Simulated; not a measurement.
Reactions of `C[O][InH2]`.

Calculated with an electronic-structure code (gas phase, PBE0-D4/def2-TZVP geometries, no zero-point term in ΔE). CCSD(T)/CBS adds triple-zeta CCSD(T) − MP2 to the extrapolated MP2 energy (def2 sets, frozen cores). This one scheme is used for every species. Elements past krypton have def2 core potentials. For In, Y outer-core shells are correlated without core-valence functions, which leaves a few kJ/mol of doubt a bond. Each species was taken in one conformer, which may not be the lowest.

(1) Order these by ΔE at CCSD(T)/CBS, lowest first. (Estimate.)
A. `C[O][InH2]` + `C[S][AlH][OH]` → `C[S][AlH][O][InH2]` + CH₃OH
B. `C[O][InH2]` + CH₃SH → `C[S][InH2]` + CH₃OH
C. `C[O][InH2]` + NH₃ → `[NH2][InH2]` + CH₃OH
D. `C[O][InH2]` + `[NH2][Y]([NH2])[OH]` → `C[O][Y]([NH2])[NH2]` + `[OH][InH2]`

Largest T1 diagnostic: 0.017, for `[OH][InH2]`.

## Answers

(1) B (-56.3 kJ/mol), A (-20.0 kJ/mol), D (-5.9 kJ/mol), C (+17.3 kJ/mol).

Wall times of runs on species here: PBE0-D4/def2-TZVP vibrational analysis (11 runs), 7.5 s to 7 min each. They ran on 2 to 4 threads of various AMD EPYC, Arm Neoverse and Intel Xeon processors (where recorded). Some shared hosts; development build.
